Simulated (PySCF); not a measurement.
# Hs⁸¹⁺: fine-structure interval

Hs⁸¹⁺ [Ar] 3d9 [3d3/2^4 3d5/2^5, M_J = 5/2] → Hs⁸¹⁺ [Ar] 3d9 [3d3/2^3 3d5/2^6, M_J = 3/2], as a difference of total energies. Calculation: PySCF 2.14, in an uncontracted even-tempered set (14 s from 34 bohr⁻², ratio 2.8; 13 p from 44 bohr⁻², ratio 2.8; 8 d from 44 bohr⁻², ratio 2.8; 3 f from 150 bohr⁻², ratio 3); the two-component X2C-1e Hamiltonian. Correlated levels: [Ne] frozen; the 58 highest virtual spinors dropped. "Screened" scales the spin-orbit matrix elements by Boettger's factors to mimic the two-electron term; Breit and QED terms are absent.

```json
{"method": "GHF (screened spin-orbit)", "fine-structure interval (cm⁻¹)": "3310700"}
{"method": "GMP2 (screened spin-orbit)", "fine-structure interval (cm⁻¹)": "3309600"}
{"method": "GHF (bare spin-orbit)", "fine-structure interval (cm⁻¹)": "3657000"}
```
